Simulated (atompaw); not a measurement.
Building the PAW (atompaw) potential for At (Z = 85) (PBE, scalar-relativistic).

```json
{
 "Element": "astatine (At)",
 "Generator": "atompaw 4.2.0.5",
 "Type": "PAW",
 "Functional": "PBE",
 "Relativity": "scalar-relativistic",
 "Frozen core": "[Xe] 4f14",
 "Valence charge": "17",
 "Reference configuration": "5d10 6s1.5 6p5.5",
 "Partial waves": "6s (bound): rc 1.80 bohr; 6s channel at 3.55 Ry: rc 1.80 bohr; 6p (bound): rc 1.80 bohr; 6p channel at 0.05 Ry: rc 1.80 bohr; 5d (bound): rc 1.65 bohr; 5d channel at -2.1 Ry: rc 1.80 bohr",
 "Local potential": "troulliermartins scheme with l = 3 at 0 Ry, radius 1.20 bohr",
 "Core correction": "smooth core density matched at 1.40 bohr",
 "Augmentation charge": "besselshape compensation charge, radius 1.35 bohr; PAW radius 1.80 bohr; waves and projectors: custom rrkj gramschmidtortho"
}
```

All-electron outer shells of the reference configuration (PBE, scalar-relativistic, ld1.x):

| shell | level (eV) | outermost node (bohr) | outermost maximum (bohr) |
| --- | --- | --- | --- |
| 5s | -187.38 | 0.43 | 0.74 |
| 5p | -117.67 | 0.46 | 0.82 |
| 5d | -40.40 | 0.49 | 0.97 |
| 6s | -19.85 | 0.93 | 1.70 |
| 6p | -6.98 | 1.07 | 2.16 |

Results:

- Cutoffs needed: 45 Ry and 90 Ry (the cutoffs (Ry, on a coarse ladder) from which the occupation-weighted sum of valence levels, in a spherical-Bessel basis at the reference potential, stays within 10 and 1 mRy of its value at 400 Ry)
- Ghost test: ghost states, extra bound levels that the all-electron valence spectrum of the same l lacks: s at -453.1 eV, p at -138.8 eV, d at -115.7 eV; a true bound ghost makes a file unfit for plane-wave use (spherical-Bessel basis up to 400 Ry, 20 bohr box)
- Lowest eigenvalue of the overlap operator: 0.29 (s channel)
- Overlap eigenvalues printed by atompaw (projector basis): 0.00736, 0.0161, 1.46, 6.36, 35.7, 5.06e+05
- Share of each valence orbital outside the PAW sphere: 6s 55 %, 6p 81 %, 5d 6 %

Generation and tests took about 18 s on one core of a shared server CPU.
